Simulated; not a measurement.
Start from `O=C[SiH2][SiH2]F` and change one atom or group to get `O=C[SiH2][CH2][InH2]`.

PBE0-D4/def2-TZVP geometries, multiplicity 1. Each molecule was computed in one conformer, which needn't be the lowest.

Elements past krypton have def2 core potentials.

```csv
property,`O=C[SiH2][SiH2]F`
LUMO energy (ωB97M-V/def2-TZVPP) / eV,0.45
HOMO energy (PBE0/def2-TZVPP) / eV,-7.32
HOMO–LUMO gap (ωB97M-V/def2-TZVPP) / eV,10.05
size of the dipole moment (ωB97M-V/def2-TZVPP) / D,1.88
HOMO–LUMO gap (B3LYP/def2-TZVPP) / eV,5.01
HOMO energy (B3LYP/def2-TZVPP) / eV,-7.11
```

Give the same properties after the change, and the shifts. (Estimate.)

The calculation gave: 
| property | `O=C[SiH2][CH2][InH2]` | shift |
| --- | --- | --- |
| LUMO energy (ωB97M-V/def2-TZVPP) / eV | -0.41 | -0.86 |
| HOMO energy (PBE0/def2-TZVPP) / eV | -6.82 | 0.50 |
| HOMO–LUMO gap (ωB97M-V/def2-TZVPP) / eV | 8.66 | -1.39 |
| size of the dipole moment (ωB97M-V/def2-TZVPP) / D | 1.65 | -0.23 |
| HOMO–LUMO gap (B3LYP/def2-TZVPP) / eV | 4.48 | -0.53 |
| HOMO energy (B3LYP/def2-TZVPP) / eV | -6.63 | 0.48 |

Dipoles are sizes alone; their direction can turn.

B3LYP here is the variant with VWN-RPA as its local correlation; programs differ in this.

Positive LUMOs are unbound, so they and the gaps depend on the basis.

Wall times of runs on species here (10 to 12 atoms): PBE0-D4/def2-TZVPP single point (2 runs), 2.8 to 2.9 s each on 2 to 4 threads, plus one NVIDIA H100 GPU for one of the runs; PBE0-D4/def2-TZVP relaxation (2 runs), 33 to 69 s each on 2 to 4 threads, plus one NVIDIA H100 GPU for one of the runs. They ran on AMD EPYC 7R13 or Arm Neoverse V1. The hosts and some GPUs were shared, so the times are rough. The program was a development build.
